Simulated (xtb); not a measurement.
xtb input (GFN1-xTB):

```bash
xtb mol.xyz --gfn 1 --sp --chrg 0 --uhf 2
```
mol.xyz:
```
1

Ge     0.00000000     0.00000000     0.00000000
```

Output:

```
-----------------------------------------------------------
     |                   =====================                   |
     |                           x T B                           |
     |                   =====================                   |
     |                         S. Grimme                         |
     |          Mulliken Center for Theoretical Chemistry        |
     |                    University of Bonn                     |
      -----------------------------------------------------------

   xtb is free software: you can redistribute it and/or modify it under
   the terms of the GNU Lesser General Public License as published by
   the Free Software Foundation, either version 3 of the License, or
   (at your option) any later version.

   xtb is distributed in the hope that it will be useful,
   but WITHOUT ANY WARRANTY; without even the implied warranty of
   MERCHANTABILITY or FITNESS FOR A PARTICULAR PURPOSE.  See the
   GNU Lesser General Public License for more details.

   Cite this work as:
   * C. Bannwarth, E. Caldeweyher, S. Ehlert, A. Hansen, P. Pracht,
     J. Seibert, S. Spicher, S. Grimme, WIREs Comput. Mol. Sci., 2020, 11,
     e01493. DOI: 10.1002/wcms.1493

   for GFN2-xTB:
   * C. Bannwarth, S. Ehlert and S. Grimme., J. Chem. Theory Comput., 2019,
     15, 1652-1671. DOI: 10.1021/acs.jctc.8b01176
   for GFN1-xTB:
   * S. Grimme, C. Bannwarth, P. Shushkov, J. Chem. Theory Comput., 2017,
     13, 1989-2009. DOI: 10.1021/acs.jctc.7b00118
   for GFN0-xTB:
   * P. Pracht, E. Caldeweyher, S. Ehlert, S. Grimme, ChemRxiv, 2019, preprint.
     DOI: 10.26434/chemrxiv.8326202.v1
   for GFN-FF:
   * S. Spicher and S. Grimme, Angew. Chem. Int. Ed., 2020, 59, 15665-15673.
     DOI: 10.1002/anie.202004239

   for ALPB and GBSA implicit solvation:
   * S. Ehlert, M. Stahn, S. Spicher, S. Grimme, J. Chem. Theory Comput.,
     2021, 17, 4250-4261. DOI: 10.1021/acs.jctc.1c00471

   for ddCOSMO and CPCM-X implicit solvation:
   * M. Stahn, S. Ehlert, S. Grimme, J. Phys. Chem. A,
     2023, XX, XXXX-XXXX. DOI: 10.1021/acs.jpca.3c04382

   for DFT-D4:
   * E. Caldeweyher, C. Bannwarth and S. Grimme, J. Chem. Phys., 2017,
     147, 034112. DOI: 10.1063/1.4993215
   * E. Caldeweyher, S. Ehlert, A. Hansen, H. Neugebauer, S. Spicher,
     C. Bannwarth and S. Grimme, J. Chem. Phys., 2019, 150, 154122.
     DOI: 10.1063/1.5090222
   * E. Caldeweyher, J.-M. Mewes, S. Ehlert and S. Grimme, Phys. Chem. Chem. Phys.
     2020, 22, 8499-8512. DOI: 10.1039/D0CP00502A

   for sTDA-xTB:
   * S. Grimme and C. Bannwarth, J. Chem. Phys., 2016, 145, 054103.
     DOI: 10.1063/1.4959605

   in the mass-spec context:
   * V. Asgeirsson, C. Bauer and S. Grimme, Chem. Sci., 2017, 8, 4879.
     DOI: 10.1039/c7sc00601b
   * J. Koopman and S. Grimme, ACS Omega 2019, 4, 12, 15120-15133.
     DOI: 10.1021/acsomega.9b02011

   for metadynamics refer to:
   * S. Grimme, J. Chem. Theory Comput., 2019, 155, 2847-2862
     DOI: 10.1021/acs.jctc.9b00143

   for SPH calculations refer to:
   * S. Spicher and S. Grimme, J. Chem. Theory Comput., 2021, 17, 1701-1714
     DOI: 10.1021/acs.jctc.0c01306

   for ONIOM refer to:
   * C. Plett, A. Katbashev, S. Ehlert, S. Grimme, M. Bursch,
     Phys. Chem. Chem. Phys., 2023, 25, 17860-17868. DOI: 10.1039/D3CP02178E

   for DIPRO refer to:
   * J. Kohn, N. Gildemeister, S. Grimme, D. Fazzi, A. Hansen,
     J. Chem. Phys., 2023, just accepted.

   for PTB refer to:
   * S. Grimme, M. Mueller, A. Hansen, J. Chem. Phys., 2023, 158, 124111.
     DOI: 10.1063/5.0137838

   with help from (in alphabetical order)
   P. Atkinson, C. Bannwarth, F. Bohle, G. Brandenburg, E. Caldeweyher
   M. Checinski, S. Dohm, S. Ehlert, S. Ehrlich, I. Gerasimov, C. Hölzer
   A. Katbashev, J. Kohn, J. Koopman, C. Lavigne, S. Lehtola, F. März, M. Müller,
   F. Musil, H. Neugebauer, J. Pisarek, C. Plett, P. Pracht, F. Pultar,
   J. Seibert, P. Shushkov, S. Spicher, M. Stahn, M. Steiner, T. Strunk,
   J. Stückrath, T. Rose, and J. Unsleber

   ID    Z sym.   atoms
    1   32 Ge     1

           -------------------------------------------------
          |                Calculation Setup                |
           -------------------------------------------------

           -------------------------------------------------
          |                 G F N 1 - x T B                 |
           -------------------------------------------------

        Reference                      10.1021/acs.jctc.7b00118
      * Hamiltonian:
        H0-scaling (s, p, d)           1.850000    2.250000    2.000000
        zeta-weighting                 0.000000
      * Dispersion:
        s8                             2.400000
        a1                             0.630000
        a2                             5.000000
        s9                             0.000000
      * Repulsion:
        kExp                           1.500000
        rExp                           1.000000
      * Coulomb:
        alpha                          2.000000
        third order                    atomic
        anisotropic                    false
      * Halogen bond correction:
        rad-scale                      1.300000
        damping                        0.440000

          ...................................................
          :                      SETUP                      :
          :.................................................:
          :  # basis functions                  10          :
          :  # atomic orbitals                   9          :
          :  # shells                            3          :
          :  # electrons                         4          :
          :  # halogen bonds                     0          :
          :  max. iterations                   250          :
          :  Hamiltonian                  GFN1-xTB          :
          :  restarted?                      false          :
          :  GBSA solvation                  false          :
          :  PC potential                    false          :
          :  electronic temp.          300.0000000     K    :
          :  accuracy                    1.0000000          :
          :  -> integral cutoff          0.2500000E+02      :
          :  -> integral neglect         0.1000000E-07      :
          :  -> SCF convergence          0.1000000E-05 Eh   :
          :  -> wf. convergence          0.2000000E-04 e    :
          :  Broyden damping             0.4000000          :
          :  net charge                          0          :
          :  unpaired electrons                  2          :
          ...................................................

 iter      E             dE          RMSdq      gap      omega  full diag
   1     -1.5154513 -0.151545E+01  0.711E-14    0.00       0.0  T
   2     -1.5154513  0.000000E+00  0.568E-14    0.00       0.0  T
   3     -1.5154513  0.000000E+00  0.438E-14    0.00       0.0  T

   *** convergence criteria satisfied after 3 iterations ***

         #    Occupation            Energy/Eh            Energy/eV
      -------------------------------------------------------------
         1        2.0000           -0.4615085             -12.5583
         2        0.6667           -0.2953101              -8.0358
         3        0.6667           -0.2953101              -8.0358 (HOMO)
         4        0.6667           -0.2953101              -8.0358 (LUMO)
         5                         -0.1011441              -2.7523
         6                         -0.1011441              -2.7523
         7                         -0.1011441              -2.7523
         8                         -0.1011441              -2.7523
         9                         -0.1011441              -2.7523
      -------------------------------------------------------------
                  HL-Gap            0.0000000 Eh            0.0000 eV
             Fermi-level           -0.3365304 Eh           -9.1575 eV

 transition dipole moment (au) for excitation:           2           3
     X       Y       Z
   0.0000   0.0000   0.0000  total (au/Debye):    0.000   0.000
 dE (eV)             :    0.000
 oscillator strength :  0.00000E+00

 SCC (total)                   0 d,  0 h,  0 min,  0.002 sec
 SCC setup                      ...        0 min,  0.000 sec (  6.138%)
 Dispersion                     ...        0 min,  0.000 sec (  2.209%)
 classical contributions        ...        0 min,  0.000 sec (  0.390%)
 integral evaluation            ...        0 min,  0.000 sec ( 21.767%)
 iterations                     ...        0 min,  0.001 sec ( 34.465%)
 molecular gradient             ...        0 min,  0.000 sec (  1.654%)
 printout                       ...        0 min,  0.001 sec ( 32.535%)

         :::::::::::::::::::::::::::::::::::::::::::::::::::::
         ::                     SUMMARY                     ::
         :::::::::::::::::::::::::::::::::::::::::::::::::::::
         :: total energy              -1.515451321862 Eh    ::
         :: gradient norm              0.000000000000 Eh/a0 ::
         :: HOMO-LUMO gap              0.000000000000 eV    ::
         ::.................................................::
         :: SCC energy                -1.515451321862 Eh    ::
         :: -> electrostatic           0.000000000000 Eh    ::
         :: repulsion energy           0.000000000000 Eh    ::
         :: dispersion energy          0.000000000000 Eh    ::
         :: halogen bond corr.         0.000000000000 Eh    ::
         :: add. restraining           0.000000000000 Eh    ::
         :: total charge               0.000000000000 e     ::
         :::::::::::::::::::::::::::::::::::::::::::::::::::::

           -------------------------------------------------
          |                Property Printout                |
           -------------------------------------------------

    * Orbital Energies and Occupations

         #    Occupation            Energy/Eh            Energy/eV
      -------------------------------------------------------------
         1        2.0000           -0.4615085             -12.5583
         2        0.6667           -0.2953101              -8.0358
         3        0.6667           -0.2953101              -8.0358 (HOMO)
         4        0.6667           -0.2953101              -8.0358 (LUMO)
         5                         -0.1011441              -2.7523
         6                         -0.1011441              -2.7523
         7                         -0.1011441              -2.7523
         8                         -0.1011441              -2.7523
         9                         -0.1011441              -2.7523
      -------------------------------------------------------------
                  HL-Gap            0.0000000 Eh            0.0000 eV
             Fermi-level           -0.3365304 Eh           -9.1575 eV

  Mulliken/CM5 charges         n(s)   n(p)   n(d)
     1Ge    0.00000  0.00000   2.000  2.000  0.000

Wiberg/Mayer (AO) data.
largest (>0.10) Wiberg bond orders for each atom

 ---------------------------------------------------------------------------
     #   Z sym  total        # sym  WBO       # sym  WBO       # sym  WBO
 ---------------------------------------------------------------------------
     1  32 Ge   0.000
 ---------------------------------------------------------------------------

 dipole moment from electron density (au)
     X       Y       Z
   0.0000   0.0000   0.0000  total (Debye):    0.000

           -------------------------------------------------
          | TOTAL ENERGY               -1.515451321862 Eh   |
          | GRADIENT NORM               0.000000000000 Eh/α |
          | HOMO-LUMO GAP               0.000000000000 eV   |
           -------------------------------------------------

------------------------------------------------------------------------
Note: The following floating-point exceptions are signalling: IEEE_DENORMAL
normal termination of xtb
------------------------------------------------------------------------
 total:
 SCF:
```
